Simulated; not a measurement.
The numbers below are computed, except where a source is named.
Species: Cm+. Configuration: [Rn] 5f7 7s2. Level of theory: scalar-relativistic Kohn-Sham, r2SCAN, spin-unpolarised, spherical densities, finite nucleus; meta-GGA in the generalised Kohn-Sham scheme; Fermi nuclear charge, rms radius 5.8153 fm (a radial shooting solver on a logarithmic mesh with Libxc functionals).

Local quantities along the radius. ELF = 1/(1 + alpha^2) is the electron localisation function; alpha = (tau - tau_W)/tau_unif compares the Pauli kinetic energy density with that of the uniform gas; s = |grad rho|/(2 (3 pi^2)^(1/3) rho^(4/3)) is the reduced gradient; -r V(r) is the screened charge that the Kohn-Sham potential presents (atomic units). tau is taken from the large components.

r (bohr)     ELF    alpha       s  -r V(r)
0.0007229  1.000  0.01763   1.107    95.57
0.0008551  1.000  0.01894   1.015    95.47
0.001003   1.000  0.02045  0.9397    95.37
0.001178   1.000  0.02231  0.8750    95.25
0.001382   0.999  0.02461  0.8202    95.10
0.001622   0.999  0.02750  0.7745    94.94
0.001918   0.999  0.03140  0.7358    94.73
0.002251   0.999  0.03625  0.7070    94.50
0.002642   0.998  0.04266  0.6859    94.23
0.0031     0.997  0.05132  0.6722    93.92
0.003638   0.996  0.06331  0.6657    93.55
0.004304   0.993  0.08136  0.6666    93.11
0.00505    0.989   0.1067  0.6746    92.63
0.005927   0.979   0.1449  0.6893    92.07
0.006955   0.960   0.2040  0.7094    91.44
0.008228   0.916   0.3030  0.7330    90.67
0.009655   0.829   0.4535  0.7509    89.82
0.01133    0.683   0.6811  0.7511    88.81
0.0133     0.508   0.9844  0.7141    87.64
0.0156     0.378    1.284  0.6235    86.38
0.01846    0.336    1.407  0.4829    84.97
0.02166    0.389    1.253  0.3573    83.37
0.02542    0.516   0.9682  0.2895    81.66
0.02983    0.653   0.7294  0.2875    79.74
0.035      0.734   0.6024  0.3310    77.57
0.04141    0.737   0.5973  0.3997    75.03
0.04859    0.649   0.7351  0.4599    72.36
0.05702    0.483    1.034  0.4703    69.40
0.06692    0.359    1.337  0.3837    66.23
0.07853    0.384    1.266  0.2497    62.88
0.0929     0.549   0.9067  0.2000    59.30
0.109      0.682   0.6821  0.2580    55.58
0.1279     0.690   0.6708  0.3635    51.63
0.1501     0.537   0.9282  0.4485    47.46
0.1762     0.336    1.405  0.3920    43.19
0.2084     0.360    1.334  0.1973    38.82
0.2446     0.577   0.8561  0.1611    34.84
0.287      0.709   0.6411  0.2653    30.83
0.3368     0.680   0.6862  0.4161    26.91
0.3952     0.491    1.018  0.5417    23.22
0.4675     0.304    1.514  0.4803    19.77
0.5487     0.396    1.235  0.3001    16.81
0.6439     0.601   0.8141  0.2987    14.25
0.7556     0.626   0.7737  0.4051    11.72
0.8867     0.514   0.9719  0.4980    9.488
1.049      0.414    1.189  0.5194    7.551
1.231      0.436    1.136  0.5111    6.108
1.444      0.514   0.9733  0.5720    4.964
1.695      0.524   0.9531  0.7228    4.036
2.005      0.407    1.208  0.9416    3.212
2.353      0.238    1.787   1.117    2.610
2.761      0.165    2.248   1.128    2.276
3.24       0.256    1.704   1.092    2.185
3.803      0.552   0.9008   1.293    2.001
4.498      0.822   0.4647   1.875    1.797
5.279      0.922   0.2903   2.949    1.610
6.195      0.949   0.2319   5.031    1.361
7.27       0.940   0.2527   9.410   0.8993
8.531      0.867   0.3922   19.59  0.04652
10.09      0.549   0.9068   48.49  0.04523

On this mesh the ELF has minima near r = 0.018, 0.067, 0.18, 0.47, 1.0, 2.8 bohr, which separate the shells, and maxima near 0.041 (0.74), 0.13 (0.69), 0.29 (0.71), 0.76 (0.63), 1.7 (0.52), 6.2 (0.95).

Time and hardware: the run behind this took 0.25 s of wall time on one thread (processor not recorded).
